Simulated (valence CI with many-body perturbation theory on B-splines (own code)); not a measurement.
Level structure of Ds¹⁰³⁺

Computed by relativistic CI+MBPT: five valence electrons over a frozen Dirac-Fock core [He], radial functions for each j: 9 s, 9 p, 8 d, 6 f, 3 g, 1 h, with the one-electron correlation potential Σ1, the two-electron term Σ2, the three-electron term Σ3, Breit, model QED; selected CI, second order for the rest (own B-spline code, finite nucleus).

The last digits are not significant, and no measured levels were compared; by estimate large intervals hold to a few tenths of a per cent, small ones and those within an open d or f shell to about a per cent. Among the levels kept, up to 1700 cm⁻¹ of a level comes from second order outside the variational space, and about a tenth of that is noise between levels of different J, which matters for small intervals.

Levels 46 to 81 of 81, with energies above the lowest level, (2s^2 2p1/2^2 2p3/2) J=3/2. "Leading %" is the weight of the configuration and term that name the level; weights of strongly mixed levels are sums over their largest components and can fall short. In the jj column 3d3/2^4 stands for four electrons in 3d with j = 3/2. Lifetimes count E1, E2, E3, M1 and M2 decay at the calculated energies, and are blank where another channel may lead or the interval is too uncertain; long ones can be off by a factor of two.

```
No.  Configuration  Term    J  E (eV)  Leading %     Second component  Lifetime      g                      Leading jj
 46     2s2 2p2 3p   2D°  3/2   31736         52  22 % 2s2 2p2 3p 2P°   6.83 fs  1.036  2s^2 2p1/2 2p3/2 3p3/2 (100 %)
 47     2s2 2p2 3p   4S°  3/2   31786         36  18 % 2s2 2p2 3p 2D°   7.09 fs  1.414  2s^2 2p1/2 2p3/2 3p3/2 (100 %)
 48     2s2 2p2 3p   2D°  5/2   31790         68  14 % 2s2 2p2 3p 2F°   6.85 fs  1.126  2s^2 2p1/2 2p3/2 3p3/2 (100 %)
 49            2p5   2P°  1/2   31832        100                         335 as  0.531           2p1/2 2p3/2^4 (100 %)
 50     2s2 2p2 3p   2P°  1/2   31839         88   8 % 2s2 2p2 3p 4D°   5.62 fs  0.527  2s^2 2p1/2 2p3/2 3p3/2 (100 %)
 51     2s2 2p2 3d    4F  5/2   31897         47   43 % 2s2 2p2 3d 2F   1.03 fs  0.907  2s^2 2p1/2 2p3/2 3d3/2 (100 %)
 52     2s2 2p2 3d    4F  3/2   31902         43   26 % 2s2 2p2 3d 2P    284 as  0.912  2s^2 2p1/2 2p3/2 3d3/2 (100 %)
 53     2s2 2p2 3d    2G  7/2   31910         59   25 % 2s2 2p2 3d 2F   2.10 fs  0.943  2s^2 2p1/2 2p3/2 3d3/2 (100 %)
 54     2s2 2p2 3d    4D  1/2   31918         73   17 % 2s2 2p2 3d 2P    390 as  0.363  2s^2 2p1/2 2p3/2 3d3/2 (100 %)
 55     2s2 2p2 3d    2D  5/2   31930         39   26 % 2s2 2p2 3d 2F   85.0 as  1.081  2s^2 2p1/2 2p3/2 3d3/2 (100 %)
 56     2s2 2p2 3d    2D  3/2   31935         48   20 % 2s2 2p2 3d 2P   89.7 as  1.036  2s^2 2p1/2 2p3/2 3d3/2 (100 %)
 57     2s2 2p2 3d    2P  1/2   31955         40   27 % 2s2 2p2 3d 2S   89.1 as  1.343  2s^2 2p1/2 2p3/2 3d3/2 (100 %)
 58     2s2 2p2 5s    4P  1/2   32223         45   33 % 2s2 2p2 5s 2S   1.31 fs  1.984         2s^2 2p1/2^2 5s (100 %)
 59     2s2 2p2 5p   2P°  1/2   32259         48  37 % 2s2 2p2 5p 4D°   1.65 fs  0.647      2s^2 2p1/2^2 5p1/2 (100 %)
 60      2s 2p3 3p    4D  7/2   32287         51    23 % 2s 2p3 3p 6P   7.48 fs  1.363   2s 2p1/2^2 2p3/2 3p3/2 (99 %)
 61      2s 2p3 3p    2P  3/2   32311         33    27 % 2s 2p3 3p 4P   1.05 fs  1.432  2s 2p1/2^2 2p3/2 3p3/2 (100 %)
 62      2s 2p3 3p    4P  5/2   32342         39    20 % 2s 2p3 3p 2D   1.13 fs  1.356  2s 2p1/2^2 2p3/2 3p3/2 (100 %)
 63      2s 2p3 3p    2P  1/2   32354         42    21 % 2s 2p3 3p 4P    629 as  1.278  2s 2p1/2^2 2p3/2 3p3/2 (100 %)
 64      2s 2p3 3d   4D°  5/2   32457         29   15 % 2s 2p3 3d 6D°    957 as  1.174  2s 2p1/2^2 2p3/2 3d3/2 (100 %)
 65      2s 2p3 3p    2D  5/2   32464         35    21 % 2s 2p3 3p 4P    498 as  1.225   2s 2p1/2^2 2p3/2 3p3/2 (97 %)
 66      2s 2p3 3d   2F°  7/2   32466         30   21 % 2s 2p3 3d 4F°   1.71 fs  1.140  2s 2p1/2^2 2p3/2 3d3/2 (100 %)
 67      2s 2p3 3d   4D°  3/2   32470         30   20 % 2s 2p3 3d 6D°    518 as  1.267  2s 2p1/2^2 2p3/2 3d3/2 (100 %)
 68      2s 2p3 3d   4P°  1/2   32485         46   22 % 2s 2p3 3d 6D°   1.02 fs  2.030  2s 2p1/2^2 2p3/2 3d3/2 (100 %)
 69     2s2 2p2 3d    4D  7/2   32490         48   37 % 2s2 2p2 3d 4F   13.2 fs  1.272   2s^2 2p1/2 2p3/2 3d5/2 (99 %)
 70      2s 2p3 3p    2P  3/2   32493         29     9 % 2s 2p3 3p 4D    386 as  1.218   2s 2p1/2^2 2p3/2 3p3/2 (77 %)
 71     2s2 2p2 3d    2G  9/2   32498         66   34 % 2s2 2p2 3d 4F    216 fs  1.125  2s^2 2p1/2 2p3/2 3d5/2 (100 %)
 72      2s 2p3 3p    4P  1/2   32504         32    26 % 2s 2p3 3p 2P    692 as  1.668   2s 2p1/2^2 2p3/2 3p3/2 (94 %)
 73     2s2 2p2 3d    2F  5/2   32514         42   23 % 2s2 2p2 3d 2D    169 as  1.059  2s^2 2p1/2 2p3/2 3d5/2 (100 %)
 74     2s2 2p2 3d    2P  3/2   32519         35   18 % 2s2 2p2 3d 4P    214 as  1.279   2s^2 2p1/2 2p3/2 3d5/2 (77 %)
 75     2s2 2p2 3d    4P  5/2   32536         41   38 % 2s2 2p2 3d 2D   84.8 as  1.273   2s^2 2p1/2 2p3/2 3d5/2 (97 %)
 76     2s2 2p2 3d    2F  7/2   32538         72   16 % 2s2 2p2 3d 4F   81.4 as  1.095  2s^2 2p1/2 2p3/2 3d5/2 (100 %)
 77     2s2 2p2 3d    2D  3/2   32562         58   25 % 2s2 2p2 3d 2P    120 as  0.922   2s^2 2p1/2 2p3/2 3d5/2 (99 %)
 78     2s2 2p2 3d    2P  1/2   32570         51   37 % 2s2 2p2 3d 2S    124 as  1.309   2s^2 2p1/2 2p3/2 3d5/2 (94 %)
 79      2s 2p3 3d   2D°  3/2   32622         41   17 % 2s 2p3 3d 4D°    413 as  0.866  2s 2p1/2^2 2p3/2 3d3/2 (100 %)
 80      2s 2p3 3d   2F°  5/2   32625         38   20 % 2s 2p3 3d 4G°    630 as  0.893  2s 2p1/2^2 2p3/2 3d3/2 (100 %)
 81      2s 2p3 3d   2P°  1/2   32645         43   43 % 2s 2p3 3d 4D°    397 as  0.591  2s 2p1/2^2 2p3/2 3d3/2 (100 %)
```

Time and hardware: the calculation behind this needed 3.2 min of wall time on one thread of Intel Xeon Platinum 8375C (Ice Lake). The host was shared with other jobs.
